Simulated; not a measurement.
TaCpOCl2 (C₅H₅Cl₂OTa), relaxed as a singlet with RKS PBE-D4/def2-SVP, starting from the GFN1-xTB geometry. Force threshold 0.02 eV/Å.

In the def2 sets Ta takes a core potential; there is no spin–orbit coupling.

Start:

```xyz
14

Ta    0.381   -1.181   -0.351
C    -0.781    0.352    1.097
C    -1.296    0.495   -0.204
C    -0.252    0.946   -1.045
C     0.910    1.082   -0.258
C     0.584    0.704    1.064
H    -1.342    0.065    1.976
H    -2.329    0.355   -0.497
H    -0.342    1.201   -2.094
H     1.867    1.455   -0.599
H     1.246    0.756    1.918
O     1.455   -1.447   -1.652
Cl   -1.416   -2.516   -0.774
Cl    1.316   -2.266    1.419
```

```tsv
step	energy (eV)	largest force component (eV/Å)	SCF passes
1	-33885.2465	2.202	25
2	-33885.6275	1.028	35
3	-33885.6768	1.210	27
4	-33885.7081	0.742	29
5	-33885.7167	0.106	23
6	-33885.7172	0.019	23
```

Force components are those of the run's own axes.

End:

```xyz
14

Ta    0.4013   -1.2606   -0.3660
C    -0.8322    0.4755    1.1521
C    -1.3428    0.5701   -0.1712
C    -0.2719    0.9603   -1.0402
C     0.9081    1.0973   -0.2452
C     0.5618    0.7747    1.1051
H    -1.3908    0.1481    2.0382
H    -2.3734    0.3608   -0.4823
H    -0.3384    1.1201   -2.1237
H     1.9029    1.3761   -0.6135
H     1.2532    0.7582    1.9564
O     1.4988   -1.4515   -1.7023
Cl   -1.4356   -2.5930   -0.9267
Cl    1.4589   -2.3362    1.4193
```

By distances, no bond broke or formed. The bond that changes most is Ta1–C2, from 2.41 to 2.62 Å (atoms count from 1).

No frequencies were taken in this run, so the end may be a saddle point.

Hardware: 4 threads of Arm Neoverse V1 on a shared host. Wall time 18 s.
